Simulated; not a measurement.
Which is lower?

Two relaxed structures of C$_{2}$H$_{5}$BO, closed shell (PBE0-D4/def2-TZVP; forces vanish, vibrations not checked).

A:

```xyz
9
angstrom
C -0.3186 0.5343 -0.9112
C -0.2387 -0.5491 -0.1374
B 0.7439 -0.6522 1.0594
O 1.5549 0.4036 1.3296
H -1.0067 0.6058 -1.7487
H 0.8075 -1.6356 1.7511
H 0.3131 1.3985 -0.7272
H -0.8928 -1.3891 -0.3623
H 2.1274 0.2532 2.0838
```

B:

C1  (-0.846, 0.551, -0.702)
C2  (-0.388, -0.673, -0.023)
B3  (1.893, -0.265, 1.059)
O4  (0.741, -0.614, 0.623)
H5  (-0.059, 0.944, -1.372)
H6  (-1.731, 0.339, -1.302)
H7  (-1.097, 1.360, -0.005)
H8  (-0.712, -1.672, -0.277)
H9  (2.161, 0.023, 2.183)
(Å)

Computed with an electronic-structure code (basis: def2-TZVPP); correlated methods freeze the cores. B3LYP uses VWN-RPA correlation.

Question: Which structure is lower at CCSD(T), and by how much? (An estimate is asked for; the value comes from the calculation.)

Answer: Computed: A, by 360.3 kJ/mol (electronic energy, against the other). By their contacts, A is C₂H₅BO ([CH2][CH][BH][OH]) and B is C₂H₅BO ([BH][O][CH][CH3]).

All methods give the same order:

```csv
method,E(B) − E(A) (kJ/mol)
PBE-D4,320.4
r2SCAN-D4,344.1
PBE0-D4,360.8
B3LYP-D4,355.0
wB97M-V,396.1
HF,482.1
MP2,358.9
CCSD,388.5
CCSD(T),360.3
```

T1 diagnostic: at most 0.021. The restricted Hartree–Fock reference is unstable towards an unrestricted one at one or more of these structures. The program raised a doubt about the electronic state. A large double-excitation amplitude points to some diradical character; no triplet was computed.

Labels in which every atom is bracketed show which atoms are joined, not bond orders.

For scale, one of the runs: CCSD(T)/def2-TZVPP, 194 basis functions, launched by `dft run in.yaml --threads 2 --pin off --events-out ev --progress --plain --max-ram 4352MiB`. Hardware: 2 CPU threads of an Intel Xeon Platinum 8223CL, shared host. Wall time 46 s; peak host memory 2.4 GiB.
